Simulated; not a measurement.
H I, configuration 1s1.

Calculated with a radial shooting solver on a logarithmic mesh with Libxc functionals: Dirac Kohn-Sham, PBE, spin-unpolarised, spherical densities, point nucleus.

Energy parts (eV):
total: -12.488
kinetic: 12.171
electron-nucleus: -25.705
Hartree: 7.886
exchange-correlation: -6.840

Orbitals (lengths in bohr, moments of r in powers of bohr; <r^-3> diverges for s and p1/2; r(max) is where P^2 peaks; r(90%) holds 90 % of the orbital's charge):
orbital  occ.  eigenvalue (eV)  <r^-3>  r(90%)  r(max)  <r^4>
1s1/2       1          -6.4927       -    2.96   1.027  36.71

The highest occupied level is 1s1/2 at -6.493 eV. The density falls to 0.001 e/bohr^3 at r = 2.99 bohr. Summed over all electrons, <r^2> = 3.663 bohr^2, which gives a Langevin (diamagnetic) susceptibility term of -2.9 x 10^-6 cm^3/mol. For comparison, the ionisation energy in NIST's Atomic Spectra Database is 13.598 eV (theoretical). In exact Kohn-Sham theory the highest level is minus the ionisation energy, but local and semilocal functionals leave it too shallow, through self-interaction and a potential that decays too fast; potentials with the right tail come closer.

Beside tabulated values, note that spin-unpolarised runs miss the spin-polarisation part of the exchange energy of open shells.

Cost: the calculation behind this took 4.5 s (wall time) on one thread (processor not recorded).
